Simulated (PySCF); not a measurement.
CH$_{4}$Al (SMILES [CH3][AlH]), doublet, at a GFN2-xTB geometry (such geometries of metal compounds can be far from the true shape) (the spin is typed, not shown lowest); DF-MP2/def2-SVP (PySCF).

Starting point, a job that works:

Input for PySCF:
```python
from pyscf import gto, scf, mp

mol = gto.M(
    atom='''
Al   -0.276515   -0.749194   -0.098029
C     0.500588    1.070325    0.248361
H     0.343292    1.389383    1.286398
H     0.068800    1.851152   -0.388303
H     1.584265    1.089594    0.077094
H    -1.405190   -1.012566   -1.190972
''',
    basis='def2-svp',
    charge=0,
    spin=1,
    verbose=4,
)

mf = scf.UHF(mol)
mf = mf.density_fit(auxbasis='def2-universal-jkfit')
mf.kernel()

pt = mp.MP2(mf, frozen=6)
pt.kernel()
print('E(MP2) = %.10f' % pt.e_tot)
```

It converges to -282.16316 Eh.

Edit:
```diff
-pt = mp.MP2(mf, frozen=6)
+pt = mp.MP2(mf)
 pt.kernel()
+pt.frozen = 6
 print('E(MP2) = %.10f' % pt.e_tot)
```

Problem. What happens when this is run?

Solution. frozen was set behind kernel(). The run ends without an error, but with the wrong result: -282.17479 Eh against -282.16316 Eh for the correct input (-7.30 kcal/mol). Signs: MP2 correlation energy -0.2096 Eh in place of -0.1979 Eh.

Edit:
```diff
-pt = mp.MP2(mf, frozen=6)
-pt.kernel()
+pt = mp.MP2(mf)
+pt.kernel(6)
 print('E(MP2) = %.10f' % pt.e_tot)
```

Problem. What does the program do after this edit?

Solution. The core count was passed to kernel() in place of the constructor. The run ends without an error, but with the wrong result: -282.17479 Eh against -282.16316 Eh for the correct input (-7.30 kcal/mol). Signs: MP2 correlation energy -0.2096 Eh in place of -0.1979 Eh.

Edit:
```diff
 pt.kernel()
-print('E(MP2) = %.10f' % pt.e_tot)
+print('E(MP2) = %.10f' % pt.e_corr)
```

Problem. What happens when this is run?

Solution. pt.e_corr was printed as the total energy. The run ends without an error and prints the correlation energy, -0.19795 Eh, under the name of the total, which is -282.16316 Eh.

Edit:
```diff
-pt = mp.MP2(mf, frozen=6)
+pt = mf.MP2(frozen=6)
 pt.kernel()
```

Problem. Predict the outcome of the edited job.

Solution. frozen was passed through mf.MP2(...) on a density-fitted mean field. The run ends without an error, but with the wrong result: -282.17479 Eh against -282.16316 Eh for the correct input (-7.30 kcal/mol). Signs: MP2 correlation energy -0.2096 Eh in place of -0.1979 Eh.
